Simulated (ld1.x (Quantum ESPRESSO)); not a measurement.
Scattering properties, ultrasoft potential for W

```json
{
  "Element": "W",
  "Generator": "ld1.x (Quantum ESPRESSO) 7.5",
  "Type": "ultrasoft",
  "Functional": "PBEsol",
  "Relativity": "scalar-relativistic",
  "Frozen core": "[Kr] 4d10 4f14 5s2",
  "Valence charge": "12",
  "Reference configuration": "5p6 5d4 6s1.5 6p0 (charge +0.5)",
  "Partial waves": "6s (bound): rcut 1.90, rcutus 2.50 bohr; 6s channel at 1.65 Ry: rcut 1.90, rcutus 2.50 bohr; 5p (bound): rcut 1.85, rcutus 2.35 bohr; 6p (bound, empty): rcut 1.85, rcutus 2.35 bohr; 5d (bound): rcut 1.60, rcutus 1.75 bohr; 5d channel at -0.25 Ry: rcut 1.60, rcutus 1.75 bohr",
  "Local potential": "all-electron potential smoothed inside 1.40 bohr (lloc = -1)",
  "Core correction": "a·sin(br)/r model core inside 1.50 bohr",
  "Augmentation charge": "built from norm-conserving waves at rcut, not smoothed further"
}
```

The phase is arctan(r·u′/u) with u = r·R(r), unwrapped; energies in Ry, scanned from -5 to 5 Ry. A pole is an energy at which the radial function vanishes at the test radius. The pseudo phase is shifted by a multiple of π to meet the all-electron one at the reference energy, and phase errors are pseudo minus all-electron; the curves can meet again beyond the range given. Levels narrower than the energy grid can be missing from the lists of poles.

Task: For each channel, where are the poles, and over which energies does the pseudopotential scatter like the atom?

Result:

```
channel  radius (bohr)  reference energy (Ry)  poles, all-electron  poles, pseudo  unbroken range about the reference energy with phases within 0.05 rad  phase error 1 Ry above the reference energy (rad)
      s           2.69                  -0.65                 1.71           1.71                                                              below 3.8                                             +0.000
      p           2.69                  -0.29          -3.37, 3.34    -3.36, 1.87                                       not even at the reference energy                                             +1.069
      d           2.69                  -0.59                -0.03          -0.03                                                        the whole range                                             -0.000
```

Note: ghost state, extra bound levels that the all-electron valence spectrum of the same l lacks: s at -202.3 eV (p not tested). A true bound ghost makes a file unfit for plane-wave use. Its overlap operator is not positive definite in a basis up to 400 Ry (lowest eigenvalue p -0.44), so the file is unfit for use: the generalised eigenproblem breaks down once the basis is large enough, and its test numbers describe a broken file.

Phases in the s channel:

```tsv
E (Ry)	all-electron	pseudo
-5.00	1.383	1.378
-4.48	1.366	1.363
-3.96	1.346	1.344
-3.44	1.320	1.318
-2.92	1.284	1.282
-2.40	1.228	1.227
-1.88	1.133	1.132
-1.36	0.928	0.927
-0.84	0.313	0.313
-0.32	-0.809	-0.809
0.20	-1.263	-1.263
0.72	-1.431	-1.430
1.24	-1.518	-1.518
1.76	-1.576	-1.576
2.28	-1.621	-1.622
2.80	-1.663	-1.667
3.32	-1.707	-1.722
3.84	-1.763	-1.820
4.36	-1.844	-2.294
4.88	-1.993	-4.542
```

Run time: the run behind this took 4.9 s (wall time) on one thread (processor not recorded).
